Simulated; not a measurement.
One geometry of SiH2Me(NHtBu) (C5H15NSi), several levels of theory.

```yaml
crystal:
  periodic: [false, false, false]
  atoms:
    - {symbol: Si, position_ang: [0.192781, 1.787064, 0.535804]}
    - {symbol: H, position_ang: [-0.399351, 1.840309, 1.909149]}
    - {symbol: H, position_ang: [1.684238, 1.869608, 0.728066]}
    - {symbol: C, position_ang: [-0.372860, 3.267289, -0.467210]}
    - {symbol: H, position_ang: [-0.109278, 4.207661, 0.042273]}
    - {symbol: H, position_ang: [-1.465468, 3.252902, -0.607702]}
    - {symbol: H, position_ang: [0.101616, 3.284454, -1.461891]}
    - {symbol: N, position_ang: [-0.346387, 0.368487, -0.316656]}
    - {symbol: C, position_ang: [-0.017774, -1.035835, -0.035598]}
    - {symbol: C, position_ang: [0.096110, -1.224994, 1.479499]}
    - {symbol: C, position_ang: [-1.151367, -1.913962, -0.579409]}
    - {symbol: C, position_ang: [1.310118, -1.426409, -0.706222]}
    - {symbol: H, position_ang: [-0.533491, 0.516778, -1.307138]}
    - {symbol: H, position_ang: [0.315924, -2.276479, 1.719783]}
    - {symbol: H, position_ang: [0.912101, -0.612787, 1.900463]}
    - {symbol: H, position_ang: [-0.842049, -0.939761, 1.980470]}
    - {symbol: H, position_ang: [-2.106736, -1.642093, -0.104842]}
    - {symbol: H, position_ang: [-0.954241, -2.982311, -0.395195]}
    - {symbol: H, position_ang: [-1.260691, -1.776228, -1.668616]}
    - {symbol: H, position_ang: [2.134165, -0.801321, -0.326176]}
    - {symbol: H, position_ang: [1.248273, -1.278886, -1.797407]}
    - {symbol: H, position_ang: [1.564356, -2.483474, -0.521452]}
basis:
  gaussian: {orbitals: 6-31G}
hamiltonian: {xc: hf}
scf: {omitted_lower_state_checks: [starts]}
output: {orbitals: {seedname: orbitals}}
```

The file start.molden holds the orbitals of an earlier run on this structure, at another level or in another basis.

```sh
$ dft run in.yaml --threads 2 --pin off --events-out ev --progress --plain --max-ram 20480MiB --backend cuda --devices 0, --max-vram 18GiB
```

Shortened log:

```
Functional definition: HF
1387 factors; integrals over basis functions are off by at most 2.0e-4 eV
mean field evaluation 1: about -14725.7719 eV, gradient 3.8e1 eV
mean field evaluation 2: about -14725.7680 eV, gradient 3.8e1 eV
mean field evaluation 4: about -14729.7497 eV, gradient 4.2e0 eV
mean field evaluation 8: about -14729.7977 eV, gradient 3.5e-2 eV
mean field -14729.79773684 eV, -541.3100826133 hartree, gradient 3.7e-5 eV, S^2 0.000000; 0 other end points of the search recorded, 0 dependent functions left out
reference -14729.79773684 eV, -541.3100826133 hartree; 33, 33 occupied and 64, 64 virtual orbitals, 1387 factors
Total energy: -14729.79773684 eV, -541.3100826133 hartree
Checks for a lower state left out: starts
```

Hardware: 2 threads of AMD EPYC 7R13 on a shared host and a share (18 GiB) of an NVIDIA H100 80GB HBM3. Wall time 1.6 s, peak host memory 0.76 GiB.

As the first input, with `gaussian: {orbitals: def2-TZVP, initial_orbitals: start.molden}`, `hamiltonian: {xc: {name: BLYP}, dispersion: d4}`, `output: {forces: true, orbitals: {seedname: orbitals}}` (abridged; 2.4 s):

```
Functional definition: BLYP
mean field -14797.08816575 eV, -543.7829602649 hartree, gradient 2.7e-5 eV, S^2 0.000000
Total energy: -14798.25365261 eV, -543.8257911167 hartree
Atom 0 force     0.060293    -0.050180     0.093848 eV/Å
Atom 1 force     0.025647    -0.029553    -0.065868 eV/Å
Atom 2 force    -0.072634    -0.032833    -0.009829 eV/Å
Atom 3 force    -0.084727     0.187627    -0.141179 eV/Å
Atom 4 force    -0.023266    -0.087491    -0.045378 eV/Å
Atom 5 force     0.106699     0.014581     0.009605 eV/Å
Atom 6 force    -0.048101     0.002574     0.092243 eV/Å
Atom 7 force    -0.047415     0.417021    -0.040352 eV/Å
Atom 8 force     0.044785    -0.132255     0.037664 eV/Å
Atom 9 force     0.025523    -0.041252     0.380197 eV/Å
Atom 10 force    -0.273067    -0.196951    -0.132681 eV/Å
Atom 11 force     0.342032    -0.081537    -0.168383 eV/Å
Atom 12 force    -0.011851     0.015183     0.008819 eV/Å
Atom 13 force    -0.028253     0.113224    -0.018489 eV/Å
Atom 14 force    -0.106884    -0.090314    -0.034911 eV/Å
Atom 15 force     0.119885    -0.045430    -0.038778 eV/Å
Atom 16 force     0.095215    -0.049133    -0.053322 eV/Å
Atom 17 force    -0.030762     0.106067    -0.020417 eV/Å
Atom 18 force     0.002420    -0.021361     0.105872 eV/Å
Atom 19 force    -0.093278    -0.082351    -0.052171 eV/Å
Atom 20 force     0.016350    -0.022561     0.113603 eV/Å
Atom 21 force    -0.018613     0.106925    -0.020091 eV/Å
Dipole moment:    -0.031100    -0.093584    -0.195031 e Å
Checks for a lower state left out: starts
```

As the first input, with `gaussian: {orbitals: def2-SVP, initial_orbitals: start.molden}`, `correlation: {method: ccsd_t}` and without the key `hamiltonian` (abridged; 3.4 s):

```
Functional definition: HF
mean field -14727.20531484 eV, -541.2148128619 hartree, gradient 2.9e-6 eV, S^2 0.000000
11 core orbitals not correlated: weight in the atoms' cores, before any rotation towards them, 1.000 or more for the frozen orbitals, at most 0.000 for the correlated occupied ones
second order -27.30278539 eV of doubles, -0.00000000 eV of singles
cycle   1  -28.99745255 eV  change    -1.7e0 eV  update   1.1e-1
cycle   2  -29.77947952 eV  change   -7.8e-1 eV  update   3.1e-2
cycle   3  -29.89604694 eV  change   -1.2e-1 eV  update   1.2e-2
cycle   4  -29.89676836 eV  change   -7.2e-4 eV  update   3.0e-3
cycle   5  -29.89785018 eV  change   -1.1e-3 eV  update   1.0e-3
cycle   6  -29.89782514 eV  change    2.5e-5 eV  update   3.0e-4
cycle   7  -29.89771711 eV  change    1.1e-4 eV  update   1.1e-4
cycle   8  -29.89771851 eV  change   -1.4e-6 eV  update   4.0e-5
perturbative correction -0.89142461 eV, -0.0327592503 hartree
Total energy: -14757.99445796 eV, -542.3462930021 hartree
Checks for a lower state left out: starts
```

The first input with `gaussian: {orbitals: def2-SVP, initial_orbitals: start.molden}`, `hamiltonian: {xc: pbe, dispersion: d4}` (abridged; 1.5 s):

```
Functional definition: PBE
mean field -14777.03078468 eV, -543.0458651058 hartree, gradient 1.1e-5 eV, S^2 0.000000
Total energy: -14777.56635801 eV, -543.0655470628 hartree
Checks for a lower state left out: starts
```

The first input with `gaussian: {orbitals: def2-TZVP, initial_orbitals: start.molden}`, `hamiltonian: {xc: r2scan, dispersion: d4}` (abridged; 2 s):

```
Functional definition: r2SCAN
mean field -14796.42845101 eV, -543.7587161953 hartree, gradient 2.6e-5 eV, S^2 0.000000
Total energy: -14796.57469416 eV, -543.7640905318 hartree
Checks for a lower state left out: starts
```

As the first input, with `gaussian: {orbitals: def2-TZVP, initial_orbitals: start.molden}`, `hamiltonian: {xc: {name: LC-wPBE}}` (abridged; 1.7 s):

```
Functional definition: LC-wPBE
mean field -14794.98988443 eV, -543.7058498484 hartree, gradient 1.4e-5 eV, S^2 0.000000
Total energy: -14794.98988444 eV, -543.7058498488 hartree
Checks for a lower state left out: starts
```

Geometry: r2SCAN-D4/def2-SVP.

LC-ωPBE has ω = 0.4 bohr⁻¹. Correlated methods freeze 11 core orbitals.
